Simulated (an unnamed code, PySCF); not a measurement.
Al(F)(Me)2(SH2) (C₂H₈AlFS), SMILES S.[F][Al]([CH3])[CH3] (of its parts, which are bonded in the computed structure), neutral, multiplicity 1. Atoms are numbered in the order given.

```xyz
13

Al     0.4432    -0.0900    -0.2503
F      0.9640    -1.1821    -1.4389
C      0.9436    -0.5299     1.5902
H      0.8955    -1.6145     1.7898
H      0.2988    -0.0228     2.3293
H      1.9800    -0.2154     1.8067
C      0.0380     1.7191    -0.8783
H     -0.6197     2.2659    -0.1800
H     -0.4495     1.7184    -1.8686
H      0.9593     2.3196    -0.9809
S     -1.9488    -1.0253    -0.2221
H     -2.0702    -1.0622    -1.5642
H     -1.5656    -2.3154    -0.1441
```
Charge 0, spin multiplicity 1.

Geometry optimised at ωB97X-D3(BJ)/def2-SVP. The structure was generated by enumeration; whether it is a known compound was not checked.

Two levels are set side by side: PBE-D3(BJ)/def2-SVP (unnamed code) and ωB97X-D3(BJ)/def2-SVP (PySCF). Each level has its own optimised geometry; the coordinates shown are those of the second. Differences are taken from unrounded values.

```json
[
 {"quantity": "mean bond length (Å)", "ωB97X-D3(BJ)": "1.458", "PBE-D3(BJ)": "1.472", "PBE-D3(BJ) minus ωB97X-D3(BJ)": "0.013"},
 {"quantity": "bond Al1–F2 (Å)", "ωB97X-D3(BJ)": "1.696", "PBE-D3(BJ)": "1.706", "PBE-D3(BJ) minus ωB97X-D3(BJ)": "0.010"},
 {"quantity": "bond Al1–C3 (Å)", "ωB97X-D3(BJ)": "1.957", "PBE-D3(BJ)": "1.967", "PBE-D3(BJ) minus ωB97X-D3(BJ)": "0.010"},
 {"quantity": "bond Al1–C7 (Å)", "ωB97X-D3(BJ)": "1.957", "PBE-D3(BJ)": "1.967", "PBE-D3(BJ) minus ωB97X-D3(BJ)": "0.010"},
 {"quantity": "bond Al1–S11 (Å)", "ωB97X-D3(BJ)": "2.568", "PBE-D3(BJ)": "2.626", "PBE-D3(BJ) minus ωB97X-D3(BJ)": "0.058"},
 {"quantity": "bond C3–H4 (Å)", "ωB97X-D3(BJ)": "1.104", "PBE-D3(BJ)": "1.111", "PBE-D3(BJ) minus ωB97X-D3(BJ)": "0.007"},
 {"quantity": "bond C3–H5 (Å)", "ωB97X-D3(BJ)": "1.104", "PBE-D3(BJ)": "1.111", "PBE-D3(BJ) minus ωB97X-D3(BJ)": "0.007"},
 {"quantity": "bond C3–H6 (Å)", "ωB97X-D3(BJ)": "1.104", "PBE-D3(BJ)": "1.112", "PBE-D3(BJ) minus ωB97X-D3(BJ)": "0.007"},
 {"quantity": "bond C7–H8 (Å)", "ωB97X-D3(BJ)": "1.104", "PBE-D3(BJ)": "1.111", "PBE-D3(BJ) minus ωB97X-D3(BJ)": "0.007"},
 {"quantity": "bond C7–H9 (Å)", "ωB97X-D3(BJ)": "1.104", "PBE-D3(BJ)": "1.111", "PBE-D3(BJ) minus ωB97X-D3(BJ)": "0.007"},
 {"quantity": "bond C7–H10 (Å)", "ωB97X-D3(BJ)": "1.104", "PBE-D3(BJ)": "1.112", "PBE-D3(BJ) minus ωB97X-D3(BJ)": "0.007"},
 {"quantity": "bond S11–H12 (Å)", "ωB97X-D3(BJ)": "1.348", "PBE-D3(BJ)": "1.363", "PBE-D3(BJ) minus ωB97X-D3(BJ)": "0.015"},
 {"quantity": "bond S11–H13 (Å)", "ωB97X-D3(BJ)": "1.348", "PBE-D3(BJ)": "1.363", "PBE-D3(BJ) minus ωB97X-D3(BJ)": "0.015"}
]
```

Exact exchange shortens and stiffens bonds; PBE has none. Differences between two approximate levels are no errors against the true value.
